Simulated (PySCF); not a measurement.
Choosing a molecule for a target property.

Species are written as SMILES; each is one conformer at its optimised geometry, gas phase, non-relativistic unless stated; the electronic structure was computed with PySCF and density fitting.

Dipoles, sizes and rotational constants follow the conformer. The torsions of the flexible species, by atom-mapped SMILES:
- `[CH3:1][C:2]#[C:3][CH2:4][C:5](=[O:6])[Si@H:7]([NH2:8])[SiH3:9]`: C3–C4–C5–O6 145°, C4–C5–Si7–N8 -152°, H–N8–Si7–C5 -162°, H–N8–Si7–C5 -19°
- `[CH3:1][NH:2][C@@:3]([CH3:4])([SiH2:5][CH3:6])[C:7]([F:8])([F:9])[F:10]`: C1–N2–C3–C4 68°, N2–C3–Si5–C6 56°, N2–C3–C7–F8 -164°
- `[CH3:1][C:2]1([Si@H:3]([F:4])[NH:5][SiH3:6])[CH2:7][CH2:8]1`: C1–C2–Si3–F4 173°, C2–Si3–N5–Si6 171°
- `[CH2:1]=[C:2]([CH3:3])[Si@@H:4]1[CH2:5][Si@H:6]([NH2:7])[C:8]1=[O:9]`: C1–C2–Si4–C5 -131°, H–N7–Si6–C5 73°, H–N7–Si6–C5 -151°

Question: Wanted: HOMO–LUMO gap below 7 eV (PBE0/pcSseg-1) and smallest rotational constant above 0.64 GHz (GFN2-xTB), at GFN2-xTB geometries. Which candidate meets both?
A. `CC#CCC(=O)[Si@H](N)[SiH3]`
B. `[SiH3]N[Si@@H](F)C1(C)CC1`
C. `C=C(C)[Si@@H]1C[Si@H](N)C1=O`
D. `CN[C@@](C)([SiH2]C)C(F)(F)F`

Answer: C. Computed values:
```csv
species,HOMO–LUMO gap,smallest rotational constant
C=C(C)[Si@@H]1C[Si@H](N)C1=O,4.02 eV,0.774 GHz
CC#CCC(=O)[Si@H](N)[SiH3],5.51 eV,0.600 GHz
CN[C@@](C)([SiH2]C)C(F)(F)F,7.55 eV,0.896 GHz
[SiH3]N[Si@@H](F)C1(C)CC1,7.96 eV,0.688 GHz
```

Timing: 4 timed runs behind this (PBE0/pcSseg-1 NMR shielding; inputs of 20 to 22 atoms) took 63 s to 2.4 min of wall time each, on one thread of various Arm Neoverse and Intel Xeon processors. The hosts were shared with other jobs, which can slow a run.
